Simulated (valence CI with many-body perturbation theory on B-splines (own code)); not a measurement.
## E1 transitions of Bh93+

Method: configuration interaction combined with many-body perturbation theory (CI+MBPT): four valence electrons over a frozen Dirac-Fock core [Ne], a basis of 11 s, 11 p, 9 d, 7 f, 5 g, 2 h, 1 i functions for each j, with the one-electron correlation potential Σ1 (screened to all orders), the two-electron term Σ2, the three-electron term Σ3, Breit, model QED; selected single and double excitations, second order for the rest (own B-spline code, finite nucleus).

No measured spectrum was set against this ion. As an estimate, large intervals hold to a few tenths of a per cent, small ones and those within an open d or f shell to about a per cent.

Lines 51 to 100 of 274 in falling wavelength, among levels below 5958.5 eV, chosen from the strongest by gf and those to the six lowest levels. Wavelengths and rates use the calculated energies. Electric multipoles are in the length gauge, E1 and E2 with the static RPA response of the core. Weak lines are less certain than strong ones. Lines between different terms over intervals too small for the method are left out, as are lines whose strength nearly cancels. The highest levels of a list are the least certain.

Levels are named by their leading jj configuration (3d3/2^4 stands for four electrons in 3d with j = 3/2), which in mixed levels can hold well under half, so a name can repeat and another be missing. Letters in brackets count levels of one name in rising energy.

```tsv
λ vac (nm)	Upper	Lower	A (s⁻¹)	log gf	Branch %
3.523	(3s^2 3p1/2 3d3/2) J=2	(3s^2 3p1/2 3p3/2) J=1	1.02e+06	-6.02	0.0
3.513	(3p1/2^2 3p3/2 3d3/2) J=2	(3s 3p1/2 3p3/2 3d3/2) J=2 [b]	4.56e+10	-1.38	0.1
3.509	(3s 3p1/2 3d3/2^2) J=3	(3s 3p1/2 3p3/2 3d3/2) J=4	9.88e+10	-0.89	10.2
3.501	(3s 3p1/2 3p3/2 3d3/2) J=2 [e]	(3s^2 3p3/2 3d3/2) J=3	6.18e+10	-1.25	0.0
3.492	(3s 3p1/2 3p3/2 3d3/2) J=2 [b]	(3s 3p1/2 3p3/2^2) J=3	1.58e+11	-0.84	0.7
3.439	(3s 3p1/2^2 3d3/2) J=1	(3s 3p1/2^2 3p3/2) J=2	1.98e+10	-1.98	13.6
3.431	(3p1/2^2 3p3/2 3d3/2) J=1	(3s 3p1/2 3p3/2 3d3/2) J=2 [b]	1.72e+11	-1.04	0.9
3.319	(3s 3p1/2^2 3d3/2) J=2	(3s 3p1/2^2 3p3/2) J=2	1.56e+10	-1.89	9.7
3.226	(3p1/2^2 3p3/2 3d3/2) J=3	(3s 3p1/2 3p3/2 3d3/2) J=4	8.70e+10	-1.02	0.1
3.220	(3p1/2^2 3p3/2 3d3/2) J=2	(3s 3p1/2 3p3/2 3d3/2) J=3 [a]	7.64e+10	-1.23	0.2
2.895	(3s^2 3p1/2 3d3/2) J=1	(3s^2 3p1/2 3p3/2) J=2	3.04e+10	-1.94	0.0
2.812	(3s^2 3p1/2 3d3/2) J=1	(3s^2 3p1/2 3p3/2) J=1	2.11e+09	-3.12	0.0
1.728	(3s 3p1/2 3p3/2 3d5/2) J=2 [b]	(3s^2 3p3/2 3d3/2) J=2	2.05e+11	-1.34	1.2
1.704	(3s 3p1/2^2 3d5/2) J=2	(3s^2 3p1/2 3d3/2) J=1	3.76e+11	-1.09	15.9
1.684	(3s 3p1/2 3p3/2 3d5/2) J=4 [b]	(3s^2 3p3/2 3d3/2) J=3	1.80e+11	-1.16	2.4
1.646	(3s 3p1/2 3p3/2 3d5/2) J=4 [c]	(3s^2 3p3/2 3d3/2) J=3	8.33e+10	-1.52	0.3
1.645	(3s 3p1/2 3p3/2 3d5/2) J=3 [d]	(3s^2 3p3/2 3d3/2) J=2	1.29e+11	-1.44	0.2
1.630	(3s 3p1/2 3p3/2 3d5/2) J=1 [a]	(3s 3p1/2 3p3/2^2) J=1 [b]	3.21e+11	-1.42	7.6
1.592	(3s 3p1/2 3p3/2 3d5/2) J=3 [d]	(3s^2 3p3/2 3d3/2) J=3	1.10e+11	-1.54	0.2
1.582	(3s 3p1/2 3p3/2 3d5/2) J=1 [b]	(3s 3p1/2 3p3/2^2) J=1 [b]	2.59e+11	-1.54	1.1
1.565	(3s 3p1/2^2 3d5/2) J=3	(3s^2 3p1/2 3d3/2) J=2	5.83e+10	-1.82	2.6
1.547	(3s 3p1/2 3p3/2 3d5/2) J=2 [b]	(3s 3p1/2 3p3/2^2) J=2 [b]	6.74e+11	-0.92	4.1
1.538	(3s 3p1/2 3p3/2 3d5/2) J=1 [c]	(3s 3p1/2 3p3/2^2) J=1 [b]	8.07e+11	-1.07	10.4
1.534	(3s^2 3d3/2 3d5/2) J=3	(3s^2 3p3/2 3d3/2) J=2	2.24e+12	-0.26	1.3
1.533	(3s^2 3p3/2 3d5/2) J=2	(3s^2 3p3/2^2) J=2	1.58e+12	-0.56	81.2
1.532	(3s 3p1/2 3p3/2 3d5/2) J=3 [c]	(3s 3p1/2 3p3/2^2) J=2 [b]	4.99e+11	-0.91	1.0
1.531	(3s 3p1/2 3p3/2 3d5/2) J=0	(3s 3p1/2 3p3/2^2) J=1 [b]	2.39e+12	-1.08	30.4
1.526	(3s 3p1/2 3p3/2 3d5/2) J=1 [a]	(3s 3p1/2 3p3/2^2) J=0	6.75e+11	-1.15	16.0
1.522	(3s^2 3p1/2 3d5/2) J=2	(3s^2 3p1/2 3p3/2) J=2	3.00e+11	-1.28	11.5
1.518	(3s 3p1/2^2 3d5/2) J=2	(3s^2 3p1/2 3d3/2) J=2	3.65e+09	-3.20	0.2
1.518	(3s 3p1/2 3p3/2 3d5/2) J=3 [b]	(3s 3p1/2 3p3/2^2) J=3	1.65e+12	-0.40	14.8
1.515	(3s 3p1/2 3p3/2 3d5/2) J=2 [a]	(3s 3p1/2 3p3/2^2) J=2 [a]	1.54e+12	-0.58	13.2
1.513	(3s^2 3p1/2 3d5/2) J=3	(3s^2 3p1/2 3p3/2) J=2	2.18e+12	-0.28	100.0
1.511	(3s 3p1/2^2 3d5/2) J=2	(3s 3p1/2^2 3p3/2) J=1	1.46e+12	-0.60	61.9
1.509	(3s^2 3d3/2 3d5/2) J=2	(3s^2 3p3/2 3d3/2) J=2	9.30e+11	-0.80	0.6
1.505	(3s 3p1/2 3p3/2 3d5/2) J=2 [d]	(3s 3p1/2 3p3/2^2) J=1 [b]	2.73e+12	-0.33	2.6
1.504	(3s^2 3p3/2 3d5/2) J=1	(3s^2 3p3/2^2) J=0	2.44e+12	-0.60	75.0
1.503	(3s 3p1/2 3p3/2 3d5/2) J=4 [b]	(3s 3p1/2 3p3/2^2) J=3	1.34e+12	-0.39	17.7
1.502	(3s^2 3d3/2 3d5/2) J=2	(3s^2 3p3/2 3d3/2) J=1	1.71e+12	-0.54	1.0
1.498	(3s^2 3p1/2 3d5/2) J=2	(3s^2 3p1/2 3p3/2) J=1	2.30e+12	-0.41	88.4
1.496	(3s 3p1/2^2 3d5/2) J=3	(3s 3p1/2^2 3p3/2) J=2	2.05e+12	-0.32	92.1
1.496	(3s 3p1/2 3p3/2 3d5/2) J=2 [c]	(3s 3p1/2 3p3/2^2) J=1 [a]	2.32e+12	-0.41	18.6
1.492	(3s 3p1/2 3p3/2 3d5/2) J=2 [b]	(3s 3p1/2 3p3/2^2) J=3	4.75e+11	-1.10	2.9
1.490	(3s^2 3d3/2 3d5/2) J=1	(3s^2 3p3/2 3d3/2) J=1	1.15e+12	-0.94	0.7
1.489	(3s^2 3d3/2 3d5/2) J=1	(3s^2 3p3/2 3d3/2) J=0	1.25e+12	-0.90	0.8
1.489	(3s 3p1/2 3p3/2 3d5/2) J=3 [a]	(3s 3p1/2 3p3/2^2) J=2 [a]	3.16e+12	-0.13	82.8
1.489	(3s 3p1/2 3p3/2 3d5/2) J=1 [c]	(3s 3p1/2 3p3/2^2) J=1 [a]	1.50e+12	-0.82	19.3
1.487	(3s^2 3d3/2 3d5/2) J=3	(3s^2 3p3/2 3d3/2) J=3	2.75e+11	-1.19	0.2
1.485	(3s 3p1/2 3p3/2 3d5/2) J=2 [c]	(3s 3p1/2 3p3/2^2) J=2 [b]	7.79e+11	-0.89	6.2
1.484	(3s 3p1/2 3p3/2 3d5/2) J=1 [b]	(3s 3p1/2 3p3/2^2) J=0	1.42e+12	-0.85	6.3
```

(1) How does gf follow from A for the line at 1.534 nm?

Results:

(1) gf = 1.4992 × (2J+1)_upper × A / σ², with σ = 6520530 cm⁻¹ and 2J+1 = 7: gf = 0.553.

Run time: the calculation behind this took 3.2 min of wall time on one thread of Arm Neoverse V2. The host was shared, so the time is rough.
